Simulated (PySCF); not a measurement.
**Mayer bond orders and bond lengths**

Species: Cu(CO)(SeMe), C2H3CuOSe (singlet state).
Cartesian coordinates in Å at the PBE0-D3(BJ)/def2-SVP level; atoms count from 1:
```xyz
8
C2H3CuOSe angstrom
Cu     0.4820   -1.0158    0.9762
C      0.3966   -1.1557    2.7983
O      0.3372   -1.2203    3.9261
Se     0.6210   -0.9017   -1.2639
C     -0.2967    0.8107   -1.5694
H     -1.3100    0.8042   -1.1480
H     -0.3681    0.9472   -2.6568
H      0.2763    1.6458   -1.1463
```

Bond orders from the PBE0/pcSseg-1 (pcSseg-2 on Cu) density (PySCF). Isolated species at its PBE0-D3(BJ)/def2-SVP geometry, gas phase. The calculation is non-relativistic, for selenium too.

Task: Give the Mayer order of every bond between heavy atoms, beside its length.

Result: 
| bond | length (Å) | Mayer order |
| --- | --- | --- |
| Cu1–C2 | 1.829 | 0.874 |
| Cu1–Se4 | 2.247 | 1.006 |
| C2–O3 | 1.131 | 2.389 |
| Se4–C5 | 1.967 | 1.007 |

Task: And the bonds to hydrogen?

Result: C–H: 0.95 to 0.96 (3 bonds).

Task: Sum the orders of all bonds at each heavy atom with more than one neighbour.

Result: Cu1 1.880, C2 3.263, Se4 2.013, C5 3.873. Orders between atoms that aren't bonded are not in these sums.

Mayer orders depend on the basis set.

Timing: the PBE0/pcSseg-1 Cu:pcSseg-2 NMR shielding run behind this (8 atoms in its input) took 39 s of wall time on one thread of Arm Neoverse V1, with a peak memory of 1 GiB. The host was shared with other jobs.
